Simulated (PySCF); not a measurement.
Ligands exchanged one at a time, In F-N(CH3)2. Gas-phase values, no solvent. One relaxed conformer stands for each flexible species; it need not be the lowest. Strings in code marks are SMILES.

All values below come from PySCF with TPSSh-D3(BJ)/def2-TZVP // CAM-B3LYP-D3(BJ)/def2-SVP. Excitations are Tamm–Dancoff values on a coarser integration grid. The basis has no diffuse functions, so Rydberg states are missing or too high.

| species | S1–T1 gap (TDA) (eV) | brightest of the four lowest singlets (TDA) (eV) |
|---|---|---|
| 0 of 3 F replaced by N(CH3)2 (`[F][In]([F])[F]`) | 0.61 | – |
| 1 of 3 F replaced by N(CH3)2 (`[In]([F])([F])[N](C)C` (C–N–In–F torsion 180°)) | 0.43 | 6.06 |
| 2 of 3 F replaced by N(CH3)2 (`C[N](C)[In]([F])[N](C)C` (C–N–In–F torsion 180°, F–In–N–C torsion 180°)) | 0.36 | 4.57 |
| 3 of 3 F replaced by N(CH3)2 (`C[N](C)[In]([N](C)C)[N](C)C`) | 0.32 | 4.35 |
